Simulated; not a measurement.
Reaction (ligand exchange at the Si–C bond): `C=C[SiH](F)C=C` + `BO` → `BO[SiH](F)C=C` + `C=C`

Gas-phase electronic energies from the program, PBE0-D4/def2-TZVP geometries. CCSD(T)/CBS is the MP2 limit (def2-TZVPP, def2-QZVPP) plus CCSD(T) − MP2 in def2-TZVPP, frozen cores. This one scheme is used for every species. Functionals use def2-TZVPP. One conformer a species, not always the lowest.

CCSD(T)/CBS gives -99.6 kJ/mol.

(1) Another level gave -98.0 kJ/mol. Which?
A. PBE0/def2-TZVPP
B. MP2/def2-TZVPP
C. PBE/def2-TZVPP
D. CCSD/def2-TZVPP

Largest T1 diagnostic among the species: 0.014.

Results:

(1) B. MP2/def2-TZVPP -98.0, PBE0 -92.2, CCSD/def2-TZVPP -102.3, PBE -86.8 kJ/mol.

In def2-TZVPP, CCSD(T) changes the Hartree–Fock value by +21.2 kJ/mol (the triples alone add +3.4 kJ/mol) and MP2 changes it by +22.2 kJ/mol. The D4 term adds +3.4 kJ/mol with B3LYP and +2.0 kJ/mol with PBE0; it sums over pairs of atoms, weighted by their polarisabilities, and B3LYP, whose exchange is more repulsive, gets the larger term.

CCSD(T)/CBS has its own doubt, a few kJ/mol and more with outer-core shells, so smaller differences from it don't rank the levels.

B3LYP here is the variant with VWN-RPA as its local correlation; programs differ in this.

Wall times of runs on species here (5 to 13 atoms): PBE0-D4/def2-TZVPP single point (4 runs), 0.5 to 3.5 s each; CCSD(T)/def2-TZVPP single point (4 runs), 2.5 s to 13 min each. They ran on 2 to 4 threads of various AMD EPYC and Arm Neoverse processors (where recorded). Some hosts were shared, and the program was a development build.
